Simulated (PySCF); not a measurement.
Stepwise substitution at one centre (Si CH3-C2H5). Gas-phase values, no solvent. One relaxed conformer stands for each flexible species; it need not be the lowest. Strings in code marks are SMILES.

Level of theory: PySCF 2.14.0 with B3LYP-D3(BJ)/def2-TZVP // B3LYP-D3(BJ)/def2-SVP. All candidates: neutral, multiplicity 1. B3LYP has the VWN-RPA correlation part, as in Gaussian. Delta-SCF ions had no search for a lower state. Excitations are Tamm–Dancoff values on a coarser integration grid. The basis has no diffuse functions, so Rydberg states are missing or too high.

- HOMO–LUMO gap = 8.62 eV
- S1 excitation (TDA) = 7.72 eV
- vertical ionisation energy (Delta-SCF) = 10.11 eV

Say which member has these values.
A. `CC[Si](C)(C)C` (C–C–Si–C torsion 60°)
B. `C[Si](C)(C)C`
C. `CC[Si](C)(C)CC` (C–C–Si–C torsion 63°, C–Si–C–C torsion -57°)
D. `CC[Si](C)(CC)CC`

B, `C[Si](C)(C)C`. The others give `CC[Si](C)(C)C` (C–C–Si–C torsion 60°): 8.15 eV, 7.26 eV, 9.69 eV; `CC[Si](C)(CC)CC`: 8.04 eV, 7.17 eV, 9.33 eV; `CC[Si](C)(C)CC` (C–C–Si–C torsion 63°, C–Si–C–C torsion -57°): 8.01 eV, 7.13 eV, 9.42 eV
